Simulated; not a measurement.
Removal energies from the actinium ion Ac3+, [Rn], by Delta-SCF beside the eigenvalue of the level emptied. All-electron calculation, scalar-relativistic Kohn-Sham, BLYP, spin-polarised, spherical densities, finite nucleus; Fermi nuclear charge, rms radius of each element as measured or else 0.836 A^(1/3) + 0.57 fm. Program: a radial shooting solver on a logarithmic mesh with Libxc functionals. Open shells are filled with parallel spins first.

removed from                  final configuration  Delta-SCF (eV)  -eigenvalue (eV)
6p                                       [Hg] 6p5          46.407            41.028
6s                         [Xe] 4f14 5d10 6s1 6p6          68.172            61.925
5d                          [Xe] 4f14 5d9 6s2 6p6          110.75            101.77
5p            [Kr] 4d10 4f14 5s2 5p5 5d10 6s2 6p6          206.83            196.82

Timing: 5 timed runs behind this needed 0.34 to 0.37 s of wall time each (median 0.35 s), on one thread (processor not recorded).
